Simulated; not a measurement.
**Question.** Name a neutral molecule of C, I, In and H with LUMO energy (ωB97M-V/def2-TZVPP) between -0.25 and 0.05 eV and zero-point energy (PBE0-D4/def2-TZVP) between 133 and 149 kJ/mol (PBE0-D4/def2-TZVP geometry).

**Answer.** `C#[C][In]([CH3])[I]` (-0.21 eV, 142.7 kJ/mol). Other molecules can fit too; these were computed, each in one conformer that needn't be the lowest.

Wall time of a run on this molecule: PBE0-D4/def2-TZVP vibrational analysis, 2.9 min. It ran on 4 threads of Arm Neoverse V2. Shared host; development build.
